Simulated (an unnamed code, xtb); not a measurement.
Species: FeF$_{2}$, net charge 0, quintet state. SMILES: [F][Fe][F]

Atoms: Fe1, F2, F3. Bonds: Fe1-F2, Fe1-F3.

Optimised bond lengths (Å) and angles (degrees) at several levels: GFN-FF with xtb; GFN1-xTB with xtb; PBE0/def2-TZVP with the unnamed code.

```csv
coordinate,GFN-FF,GFN1-xTB,PBE0/def2-TZVP
Fe1-F2,1.674,1.661,1.753
F2-Fe1-F3,180.0,180.0,180.0
```
